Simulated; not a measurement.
The aim was a calculation of lithium fluoride (FLi), singlet, geometry from GFN2-xTB (such geometries of metal compounds can be far from the true shape) with HF/aug-cc-pVDZ run with an electronic-structure code.

Input for the program:
Input:
```yaml
crystal:
  periodic: [false, false, false]
  atoms:
    - {symbol: Li, position_ang: [-0.00000000, -0.00000000, -2.15510692]}
    - {symbol: F, position_ang: [0.00000000, 0.00000000, 0.71836897]}
basis:
  gaussian:
    orbitals: aug-cc-pVDZ
hamiltonian:
  xc: hf
```

Output, abridged:

```
Functional definition: HF
392 factors; their error is unknown
mean field evaluation 1: about -2904.7483 eV, gradient 3.9e1 eV
mean field evaluation 2: about -2905.5362 eV, gradient 3.7e1 eV
mean field evaluation 4: about -2907.5224 eV, gradient 4.6e-1 eV
mean field evaluation 8: about -2907.6494 eV, gradient 1.9e-5 eV
mean field -2907.64944207 eV, -106.8541461206 hartree, gradient 2.7e-5 eV, S^2 0.000000; 0 other end points of the search recorded, 0 dependent functions left out
reference -2907.64944207 eV, -106.8541461206 hartree; 6, 6 occupied and 40, 40 virtual orbitals, 392 factors
Total energy: -2907.64944207 eV, -106.8541461206 hartree
```

Question: Why isn't this the intended calculation, and what should change?

Answer: Coordinates in bohr were typed under position_ang. The run ends without an error, but with the wrong result: -106.85415 Eh against -106.95617 Eh for the correct input (64.0 kcal/mol). Mend: convert them to ångström.
Input:
```diff
   atoms:
-    - {symbol: Li, position_ang: [-0.00000000, -0.00000000, -2.15510692]}
-    - {symbol: F, position_ang: [0.00000000, 0.00000000, 0.71836897]}
+    - {symbol: Li, position_ang: [-0.00000000, -0.00000000, -1.14043347]}
+    - {symbol: F, position_ang: [0.00000000, 0.00000000, 0.38014449]}
 basis:
```
